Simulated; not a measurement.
Start from `F[Si](F)(F)B(Cl)Cl` and change one atom or group to get `C[Si](F)(F)F`.

PBE0-D4/def2-TZVP geometries, multiplicity 1. Each molecule was computed in one conformer, which needn't be the lowest.

```json
{"property": "LUMO energy (B3LYP/def2-TZVPP) / eV", "`F[Si](F)(F)B(Cl)Cl`": "-2.99"}
{"property": "size of the dipole moment (B3LYP/def2-TZVPP) / D", "`F[Si](F)(F)B(Cl)Cl`": "1.60"}
{"property": "LUMO energy (ωB97M-V/def2-TZVPP) / eV", "`F[Si](F)(F)B(Cl)Cl`": "-0.74"}
{"property": "HOMO energy (PBE0/def2-TZVPP) / eV", "`F[Si](F)(F)B(Cl)Cl`": "-9.15"}
{"property": "HOMO energy (PBE/def2-TZVPP) / eV", "`F[Si](F)(F)B(Cl)Cl`": "-7.75"}
{"property": "LUMO energy (PBE/def2-TZVPP) / eV", "`F[Si](F)(F)B(Cl)Cl`": "-3.70"}
```

Give the same properties after the change, and the shifts. (Best estimate.)

Computed: 
```
                                        property  `C[Si](F)(F)F`  shift
             LUMO energy (B3LYP/def2-TZVPP) / eV            0.51   3.50
size of the dipole moment (B3LYP/def2-TZVPP) / D            2.37   0.77
           LUMO energy (ωB97M-V/def2-TZVPP) / eV            2.36   3.10
              HOMO energy (PBE0/def2-TZVPP) / eV          -10.43  -1.28
               HOMO energy (PBE/def2-TZVPP) / eV           -8.87  -1.12
               LUMO energy (PBE/def2-TZVPP) / eV            0.05   3.75
```

With PBE0 the HOMO falls by 1.28 eV and the LUMO rises by 3.73 eV, so the gap widens by about 5.01 eV. PBE moves the HOMO by -1.12 eV and ωB97M-V by -1.45 eV. Dipoles are sizes alone; their direction can turn.

B3LYP here is the variant with VWN-RPA as its local correlation; programs differ in this.

Positive LUMOs are unbound, so they and the gaps depend on the basis.

Wall-clock times of runs on species here (7 to 8 atoms): PBE0-D4/def2-TZVPP single point (2 runs), 1.9 to 5.5 s each; B97M-V/def2-TZVPP single point (2 runs), 4.7 to 9 s each; wB97M-V/def2-TZVPP single point (2 runs), 6.5 to 20 s each; PBE0-D4/def2-TZVP relaxation (2 runs), 15 to 38 s each; PBE0-D4/def2-TZVP vibrational analysis (2 runs), 71 s to 3.4 min each. They ran on 2 to 4 threads (processor not recorded). The program was a development build.
